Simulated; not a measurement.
The numbers below are computed, except where a source is named.
Charge is removed step by step from the 6p down level of U, starting from [Hg] 5f3 6p(up 3, down 3) 6d1 7s2. Code: a radial shooting solver on a logarithmic mesh with Libxc functionals. Model: scalar-relativistic Kohn-Sham, PBE, spin-polarised, spherical densities, finite nucleus; open shells are filled with parallel spins first (spin-orbit coupling, left out, can overturn this in heavy ions); Fermi nuclear charge, rms radius 5.8571 fm.

removed (e)  E - E(0) (eV)  eigenvalue (eV)  E minus straight line (eV)
0                    0.000          -22.227                       0.000
0.25                 5.793          -24.209                      -0.789
0.5                 12.097          -26.305                      -1.069
0.75                18.936          -28.491                      -0.812
1                   26.332          -30.753                       0.000

Removing the whole electron costs 26.332 eV by Delta-SCF, against 22.227 eV from minus the eigenvalue at the starting occupation. Slater's transition state (half an electron removed) gives 26.305 eV. Integrating minus the eigenvalue over the occupation (Janak's theorem) gives 26.366 eV. In this scalar-relativistic scheme the density is built from large components alone, so the theorem holds only approximately. The mean slope of the eigenvalue, de/dn, is 8.53 eV per electron.

Timing: 5 timed runs behind this took 0.45 to 0.48 s of wall time each (median 0.46 s), on one thread (processor not recorded).
